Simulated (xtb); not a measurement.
C$_{2}$H$_{5}$Si, charge +1, singlet, geometry from GFN2-xTB of the parent state (a state made from the parent by changing its charge); xtb with GFN1-xTB.

Input for xtb:
```
$ xtb mol.xyz --gfn 1 --chrg 1 --uhf 0 --json

# file mol.xyz
8

C      1.61953144     0.05803377    -0.23682467
Si     0.02757061    -0.31501688     0.47248309
C     -1.50296767     0.33793466    -0.46954040
H      2.49596000    -0.47529916     0.10355807
H      1.84054048     1.09295016    -0.47418082
H     -1.25694284     1.27314064    -0.96834207
H     -1.81688614    -0.37491229    -1.22837557
H     -2.34804259     0.51854633     0.19076750
```

Q: Predict the main parts of the log of this xtb run.

A: 
```
   ID    Z sym.   atoms
    1    6 C      1, 3
    2   14 Si     2
    3    1 H      4-8

           -------------------------------------------------
          |                Calculation Setup                |
           -------------------------------------------------

           -------------------------------------------------
          |                 G F N 1 - x T B                 |
           -------------------------------------------------

          ...................................................
          :                      SETUP                      :
          :.................................................:
          :  # basis functions                  28          :
          :  # atomic orbitals                  27          :
          :  # shells                           17          :
          :  # electrons                        16          :
          :  # halogen bonds                     0          :
          :  max. iterations                   250          :
          :  Hamiltonian                  GFN1-xTB          :
          :  restarted?                      false          :
          :  GBSA solvation                  false          :
          :  PC potential                    false          :
          :  electronic temp.          300.0000000     K    :
          :  accuracy                    1.0000000          :
          :  -> integral cutoff          0.2500000E+02      :
          :  -> integral neglect         0.1000000E-07      :
          :  -> SCF convergence          0.1000000E-05 Eh   :
          :  -> wf. convergence          0.2000000E-04 e    :
          :  Broyden damping             0.4000000          :
          :  net charge                          1          :
          :  unpaired electrons                  0          :
          ...................................................

 iter      E             dE          RMSdq      gap      omega  full diag
   1     -8.2524301 -0.825243E+01  0.862E+00    1.44       0.0  T
   2     -8.2495320  0.289807E-02  0.426E+00    0.91       1.0  T
   3     -8.1425226  0.107009E+00  0.475E+00    2.10       1.0  T
   4     -8.3016446 -0.159122E+00  0.398E-01    1.14       1.0  T
   5     -8.3024232 -0.778673E-03  0.168E-01    1.09       1.0  T
   6     -8.3025440 -0.120759E-03  0.731E-02    1.11       1.0  T
   7     -8.3025984 -0.544210E-04  0.696E-03    1.11       5.1  T
   8     -8.3025986 -0.191605E-06  0.346E-03    1.11      10.2  T
[...]
         :: total energy              -8.183973970174 Eh    ::
[...]
        17                         -0.2403103              -6.5392
        18                         -0.2267968              -6.1715
        19                         -0.1961576              -5.3377
       ...                                ...                  ...
        27                          0.7148947              19.4533
      -------------------------------------------------------------
                  HL-Gap            0.0406298 Eh            1.1056 eV
             Fermi-level           -0.5846978 Eh          -15.9104 eV

  Mulliken/CM5 charges         n(s)   n(p)   n(d)
     1C    -0.11848 -0.17125   1.099  3.019  0.000
     2Si    0.64141  0.53206   1.583  1.201  0.574
     3C    -0.10009 -0.21184   1.026  3.074  0.000
     4H     0.11509  0.17042   0.885  0.000  0.000
     5H     0.11879  0.17410   0.881  0.000  0.000
     6H     0.11496  0.16967   0.885  0.000  0.000
     7H     0.11700  0.17148   0.883  0.000  0.000
     8H     0.11132  0.16536   0.889  0.000  0.000

Wiberg/Mayer (AO) data.
largest (>0.10) Wiberg bond orders for each atom

 ---------------------------------------------------------------------------
     #   Z sym  total        # sym  WBO       # sym  WBO       # sym  WBO
 ---------------------------------------------------------------------------
     1   6 C    3.776 --     2 Si   1.782     4 H    0.907     5 H    0.887
                             3 C    0.190
     2  14 Si   3.219 --     1 C    1.782     3 C    1.068
     3   6 C    3.997 --     2 Si   1.068     8 H    0.920     7 H    0.908
                             6 H    0.905     1 C    0.190
     4   1 H    0.985 --     1 C    0.907
     5   1 H    0.984 --     1 C    0.887
     6   1 H    0.985 --     3 C    0.905
     7   1 H    0.984 --     3 C    0.908
     8   1 H    0.986 --     3 C    0.920
 ---------------------------------------------------------------------------

Topologies differ in total number of bonds
Writing topology from bond orders to xtbtopo.mol

 dipole moment from electron density (au)
     X       Y       Z
  -0.7944  -0.4801   1.0844  total (Debye):    3.628

           -------------------------------------------------
          | TOTAL ENERGY               -8.183973970174 Eh   |
          | GRADIENT NORM               0.040969686674 Eh/α |
          | HOMO-LUMO GAP               1.105593722056 eV   |
           -------------------------------------------------

normal termination of xtb
```
